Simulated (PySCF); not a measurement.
Compound: C3H5FN2Si.
SMILES with atom numbers: `[F:1][c:2]1[cH:3][n:4][cH:5][n:6]1[SiH3:7]` (hydrogens: H8 on C3; H9 on C5; H10, H11, H12 on Si7)

Computed by this run: PBE0-D3(BJ)/def2-SVP geometry optimisation, gas phase (PySCF 2.14.0); density fitting, grid level 1; the optimiser is geomeTRIC in internal coordinates, started from a GFN2-xTB structure with every atom displaced at random (about 0.01 Å).

Step 1: E = -16744.7957 eV
```
atom  x, y, z in Å  |  force x, y, z in eV/Å
F1     -0.2479    1.8608    0.1032    0.058   0.008   0.007
C2     -0.6117    0.6027   -0.0528   -0.031  -0.083  -0.030
C3     -1.8374    0.0155   -0.1771   -0.509   0.411   0.038
N4     -1.6703   -1.3325   -0.3215    0.428  -0.278  -0.014
C5     -0.3790   -1.5441   -0.2862   -0.276  -0.153   0.010
N6      0.3443   -0.3802   -0.1202    0.098   0.129   0.034
Si7     2.1131   -0.1703   -0.0005    0.053   0.008  -0.046
H8     -2.8246    0.4993   -0.1634    0.357  -0.165  -0.017
H9      0.1153   -2.5186   -0.3605   -0.084   0.152  -0.014
H10     2.6759   -1.5395   -0.1425   -0.038   0.001   0.003
H11     2.4620    0.4205    1.3182   -0.027  -0.008   0.023
H12     2.5846    0.7206   -1.0958   -0.030  -0.022   0.006
```

Step 2: E = -16744.8016 eV
```
atom  x, y, z in Å  |  force x, y, z in eV/Å
F1     -0.2397    1.8586    0.1032   -0.002   0.030   0.007
C2     -0.6130    0.6028   -0.0516   -0.016  -0.066  -0.025
C3     -1.8408    0.0169   -0.1759    0.006   0.110   0.020
N4     -1.6631   -1.3351   -0.3191    0.105  -0.108  -0.014
C5     -0.3759   -1.5432   -0.2824   -0.167   0.000   0.005
N6      0.3456   -0.3772   -0.1170    0.025   0.073   0.017
Si7     2.1132   -0.1686   -0.0010    0.014   0.007  -0.006
H8     -2.8200    0.4948   -0.1679    0.047  -0.034  -0.004
H9      0.1178   -2.5121   -0.3657   -0.003   0.004  -0.004
H10     2.6637   -1.5419   -0.1427   -0.006  -0.004   0.002
H11     2.4576    0.4203    1.3205   -0.002  -0.007   0.002
H12     2.5789    0.7189   -1.0996   -0.001  -0.005  -0.001
```

Task: Estimate the geometry and energy of step 3. (The exact step hangs on the optimiser's Hessian estimate; all steps are aligned on step 2, rigid shifts and turns removed.)

Result: E = -16744.8019 eV, largest force 0.078 eV/Å
```
atom  x, y, z in Å  |  force x, y, z in eV/Å
F1     -0.2453    1.8613    0.1033    0.000  -0.001   0.002
C2     -0.6136    0.6034   -0.0521   -0.023  -0.005  -0.005
C3     -1.8400    0.0159   -0.1755    0.015   0.042  -0.002
N4     -1.6627   -1.3377   -0.3199    0.052   0.033   0.016
C5     -0.3772   -1.5403   -0.2808    0.015  -0.076  -0.014
N6      0.3470   -0.3741   -0.1157   -0.043   0.021   0.005
Si7     2.1150   -0.1683   -0.0011   -0.006  -0.010   0.000
H8     -2.8178    0.4907   -0.1685   -0.034   0.017  -0.001
H9      0.1175   -2.5078   -0.3665    0.017  -0.018   0.000
H10     2.6590   -1.5442   -0.1427    0.002  -0.002   0.001
H11     2.4606    0.4183    1.3211    0.002  -0.002  -0.001
H12     2.5817    0.7169   -1.1009    0.002   0.000  -0.001
```

The energy changes by -0.0003 eV. The first-order estimate −F·Δx gives -0.0012 eV and the mean of the old and new forces, exact on a quadratic surface, -0.0003 eV. The step makes an angle of 72° with the force vector and moves no atom by more than 0.006 Å.

What follows is the cost of the whole optimisation. On one thread of an Arm Neoverse N1, on a shared host, this took 63 s of wall time and 0.49 GiB of memory at its peak.
